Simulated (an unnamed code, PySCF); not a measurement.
The pair A = BFH2 (SMILES BF) (first 4 atoms), B = H2O (SMILES O); geometry from B3LYP-D3(BJ)/def2-TZVP.
(charge 0, multiplicity 1):
```xyz
7

B     -0.32078     0.54307     1.32238
F     -0.58586    -0.69213     0.77600
H      0.71386     1.04777     0.98143
H     -1.28113     1.23265     1.53136
O      0.10058     0.11061     2.99653
H      0.84536    -0.50681     2.97044
H     -0.64738    -0.36728     3.38221
```

Cores are frozen in the correlated methods. CBS(a, b) extrapolates the correlation energy as X⁻³ and adds the Hartree–Fock energy of set b.

Programs: unnamed code; PySCF for the dispersion terms. Each number belongs to the level named beside it.

The monomers are drawn apart, rigid, along the line of their centres of mass. Counterpoise-corrected interaction energies (kcal/mol):

```csv
level,R = 2.827 Å,R = 3.539 Å
PBE/def2-TZVPPD,-8.8951,-3.3760
PBE-D3(BJ)/def2-TZVPPD,-9.5871,-3.7826
wB97M-V/def2-TZVPPD,-9.1539,-3.5615
"CCSD(T)/CBS(aug-cc-pVDZ, aug-cc-pVTZ)",-8.6230,-3.5148
```

R is the distance of the centres of mass. Find the local exponent m of E ∝ R⁻ᵐ between the two points.


m = ln(E₁/E₂)/ln(R₂/R₁): PBE/def2-TZVPPD 4.3; PBE-D3(BJ)/def2-TZVPPD 4.1; wB97M-V/def2-TZVPPD 4.2; CCSD(T)/CBS(aug-cc-pVDZ, aug-cc-pVTZ) 4.0. For scale, two fixed dipoles give m = 3, dipole and quadrupole 4, quadrupoles 5, and dispersion or dipole-induced dipole 6 at long range; at these distances several terms mix, and what is left of overlap and damping shifts m, so it need not match one of them.
